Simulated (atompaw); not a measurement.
**How hard is this americium PAW (atompaw) potential?**

```
Element                 : americium (Am)
Generator               : atompaw 4.2.0.5
Type                    : PAW
Functional              : LDA (PW92)
Relativity              : scalar-relativistic
Frozen core             : [Xe] 4f14 5d10
Valence charge          : 17
Reference configuration : 5f7 6s2 6p6 6d0 7s2 7p0
Partial waves           : 6s (bound): rc 1.80 bohr; 7s (bound): rc 2.00 bohr; 6p (bound): rc 2.55 bohr; 7p (bound, empty): rc 3.00 bohr; 6d (bound, empty): rc 3.00 bohr; 6d channel at 1.15 Ry: rc 3.00 bohr; 5f (bound): rc 3.00 bohr; 5f channel at 4.1 Ry: rc 3.00 bohr
Local potential         : troulliermartins scheme with l = 4 at 0 Ry, radius 2.55 bohr
Core correction         : smooth core density matched at 1.60 bohr
Augmentation charge     : besselshape compensation charge, radius 2.65 bohr; PAW radius 3.00 bohr; waves and projectors: custom polynom gramschmidtortho
```

The pseudo-atom Hamiltonian at the reference potential is diagonalised in spherical Bessel functions j_l(qr) that vanish at 20 bohr, with q² up to the cutoff. All-electron valence levels (Ry): 6s -3.7539, 7s -0.2990, 6p -1.6926, 7p -0.0734, 6d -0.0992, 5f -0.1974.

Problem. How do the lowest levels (Ry) of each channel move with the cutoff, and are there ghosts?

Solution.

```tsv
cutoff (Ry)	s #1	s #2	p #1	p #2	p #3	d #1	d #2	f #1	f #2	Σ f·Δε (mRy)
8	-3.7460	-0.2964	-1.6705	-0.0732	0.0558	-0.0981	0.0581	-0.0783	0.0992	987.3
12	-3.7512	-0.2989	-1.6919	-0.0733	0.0558	-0.0990	0.0580	-0.1953	0.0991	25.1
18	-3.7531	-0.2989	-1.6924	-0.0733	0.0558	-0.0992	0.0580	-0.1967	0.0990	8.3
21	-3.7536	-0.2989	-1.6925	-0.0733	0.0558	-0.0992	0.0580	-0.1972	0.0990	2.9
30	-3.7538	-0.2990	-1.6926	-0.0734	0.0558	-0.0992	0.0580	-0.1974	0.0990	0.7
40	-3.7539	-0.2990	-1.6926	-0.0734	0.0558	-0.0992	0.0580	-0.1974	0.0990	0.1
400	-3.7539	-0.2990	-1.6926	-0.0734	0.0558	-0.0992	0.0580	-0.1974	0.0990	0.0
```

Result: no extra level below or beside the all-electron valence levels (s, p, d, f tested); 10 mRy is reached at 18 Ry and 1 mRy at 30 Ry.

Timing: the atompaw run behind this took 10 s on one thread (processor not recorded).
